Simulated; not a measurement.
Question: Coulomb parameter of the 3d shell of the vanadium ion V3+ in the model configuration [Ar] 3d1 4s1, as a second difference U = [E(n + 0.5) + E(n - 0.5) - 2 E(n)] / (0.5)^2 with all orbitals relaxed. "Bare": the charge of the atom changes with n. "Screened": the 4s shell takes up the change at fixed total charge, which measures U(3d,3d) + U(4s,4s) - 2 U(3d,4s). All-electron calculation, scalar-relativistic Kohn-Sham, r2SCAN, spin-unpolarised, spherical densities, finite nucleus; meta-GGA in the generalised Kohn-Sham scheme; Fermi nuclear charge, rms radius 3.6002 fm. Program: a radial shooting solver on a logarithmic mesh with Libxc functionals. Estimate both.

Answer: U(bare) = 17.990 eV, U(screened by 4s) = 3.762 eV, against the Slater integral F0(3d,3d) = 22.461 eV with frozen orbitals.

Cost: 5 timed runs behind this took 0.09 to 0.11 s of wall time each (median 0.1 s), on one thread (processor not recorded).
